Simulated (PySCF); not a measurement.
BFClBr, SMILES FB(Cl)Br. Heavy atoms are numbered as in [B:1]([F:2])([Cl:3])[Br:4].

The structure is a stationary point at TPSSh-D3(BJ)/def2-SVP.

Method: PBE/def2-TZVPD (PySCF).

ESP charges are fitted to the potential on shells at 1.4 to 2.0 van der Waals radii. Atomic charges (e), one atom of each kind:

| atom | IAO | meta-Löwdin | ESP fit |
|---|---|---|---|
| B1 | 0.29 | 0.30 | 0.19 |
| F2 | -0.26 | -0.23 | -0.10 |
| Cl3 | -0.03 | -0.03 | -0.05 |
| Br4 | 0.01 | -0.03 | -0.04 |
